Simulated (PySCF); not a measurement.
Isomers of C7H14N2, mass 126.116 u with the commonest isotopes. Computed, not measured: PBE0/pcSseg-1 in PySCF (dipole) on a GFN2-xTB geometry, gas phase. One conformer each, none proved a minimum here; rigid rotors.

Task: Order these by radius of gyration √(Σ m r²/M), largest first.
A. `[CH3:1][CH2:2][N:3]([CH3:4])/[N:5]=[CH:6]\[CH:7]1[CH2:8][CH2:9]1` with C1–C2–N3–C4 -68°, C2–N3–N5–C6 -166°, N5–C6–C7–C8 159°
B. `[CH3:1][N:2]1[CH2:3][CH2:4][CH2:5][N:6]1[CH:7]1[CH2:8][CH2:9]1` with C5–N6–C7–C8 93°, C1–N2–C3–C4 91°, N2–C3–C4–C5 15°, C3–C4–C5–N6 5°, C4–C5–N6–C7 99°
C. `[CH2:1]1[CH2:2][CH2:3][N:4]([NH:5][CH:6]2[CH2:7][CH2:8]2)[CH2:9]1` with C3–N4–N5–C6 152°, N4–N5–C6–C7 -142°, C9–C1–C2–C3 -36°, C1–C2–C3–N4 21°, C2–C3–N4–N5 133°, N5–C6–C7–C8 107°
D. `[CH2:1]=[CH:2][N:3]1[CH2:4][CH2:5][CH2:6][N:7]1[CH2:8][CH3:9]` with C1–C2–N3–C4 25°, C6–N7–C8–C9 83°, C2–N3–C4–C5 143°, N3–C4–C5–C6 -20°, C4–C5–C6–N7 33°, C5–C6–N7–C8 88°
E. `[CH3:1][C@H:2]1[CH2:3][CH2:4][NH:5][N:6]1[CH:7]1[CH2:8][CH2:9]1` with N5–N6–C7–C8 69°, C1–C2–C3–C4 128°, C2–C3–C4–N5 18°, C3–C4–N5–N6 -38°, C4–N5–N6–C7 172°

Result: A (2.453 Å), C (2.286 Å), D (2.127 Å), E (2.064 Å), B (2.026 Å).

Task: Order these by dipole moment, smallest first.
A. `[CH3:1][N:2]1[CH2:3][CH2:4][CH2:5][N:6]1[CH:7]1[CH2:8][CH2:9]1` with C5–N6–C7–C8 93°, C1–N2–C3–C4 91°, N2–C3–C4–C5 15°, C3–C4–C5–N6 5°, C4–C5–N6–C7 99°
B. `[CH2:1]=[CH:2][N:3]1[CH2:4][CH2:5][CH2:6][N:7]1[CH2:8][CH3:9]` with C1–C2–N3–C4 25°, C6–N7–C8–C9 83°, C2–N3–C4–C5 143°, N3–C4–C5–C6 -20°, C4–C5–C6–N7 33°, C5–C6–N7–C8 88°
C. `[CH3:1][C@H:2]1[CH2:3][CH2:4][NH:5][N:6]1[CH:7]1[CH2:8][CH2:9]1` with N5–N6–C7–C8 69°, C1–C2–C3–C4 128°, C2–C3–C4–N5 18°, C3–C4–N5–N6 -38°, C4–N5–N6–C7 172°
D. `[CH3:1][CH2:2][N:3]([CH3:4])/[N:5]=[CH:6]\[CH:7]1[CH2:8][CH2:9]1` with C1–C2–N3–C4 -68°, C2–N3–N5–C6 -166°, N5–C6–C7–C8 159°

Result: A (1.42 D), C (1.68 D), D (2.01 D), B (2.35 D).

Task: Order these by rotational constant C, largest first.
A. `[CH3:1][C@H:2]1[CH2:3][CH2:4][NH:5][N:6]1[CH:7]1[CH2:8][CH2:9]1` with N5–N6–C7–C8 69°, C1–C2–C3–C4 128°, C2–C3–C4–N5 18°, C3–C4–N5–N6 -38°, C4–N5–N6–C7 172°
B. `[CH2:1]1[CH2:2][CH2:3][N:4]([NH:5][CH:6]2[CH2:7][CH2:8]2)[CH2:9]1` with C3–N4–N5–C6 152°, N4–N5–C6–C7 -142°, C9–C1–C2–C3 -36°, C1–C2–C3–N4 21°, C2–C3–N4–N5 133°, N5–C6–C7–C8 107°
C. `[CH3:1][CH2:2][N:3]([CH3:4])/[N:5]=[CH:6]\[CH:7]1[CH2:8][CH2:9]1` with C1–C2–N3–C4 -68°, C2–N3–N5–C6 -166°, N5–C6–C7–C8 159°
D. `[CH2:1]=[CH:2][N:3]1[CH2:4][CH2:5][CH2:6][N:7]1[CH2:8][CH3:9]` with C1–C2–N3–C4 25°, C6–N7–C8–C9 83°, C2–N3–C4–C5 143°, N3–C4–C5–C6 -20°, C4–C5–C6–N7 33°, C5–C6–N7–C8 88°
E. `[CH3:1][N:2]1[CH2:3][CH2:4][CH2:5][N:6]1[CH:7]1[CH2:8][CH2:9]1` with C5–N6–C7–C8 93°, C1–N2–C3–C4 91°, N2–C3–C4–C5 15°, C3–C4–C5–N6 5°, C4–C5–N6–C7 99°

Result: E (1091 MHz), A (983.5 MHz), D (942.3 MHz), B (814.5 MHz), C (710.4 MHz).

```tsv
SMILES	point group	Ia (u·Å²)	Ib (u·Å²)	Ic (u·Å²)	κ	μa (D)	μb (D)	μc (D)
C=CN1CCCN1CC	C1	205.45	399.85	536.30	-0.58	1.58	1.72	0.30
CN1CCCN1C1CC1	C1	180.25	391.36	463.35	-0.77	1.02	0.97	0.15
C1CCN(NC2CC2)C1	C1	111.71	585.56	620.47	-0.97	1.00	0.77	0.82
CCN(C)/N=C\C1CC1	C1	122.15	684.30	711.38	-0.98	0.15	1.83	0.82
C[C@H]1CCNN1C1CC1	C1	186.27	374.69	513.84	-0.58	0.84	0.65	1.30
```

Time and hardware: 5 timed runs behind this (PBE0/pcSseg-1 NMR shielding; inputs of 23 atoms) took 42 s to 2.2 min of wall time each (median 52 s), on one thread of AMD EPYC 7B13 or Arm Neoverse V1 (where recorded). Some hosts were shared, so the times are rough.
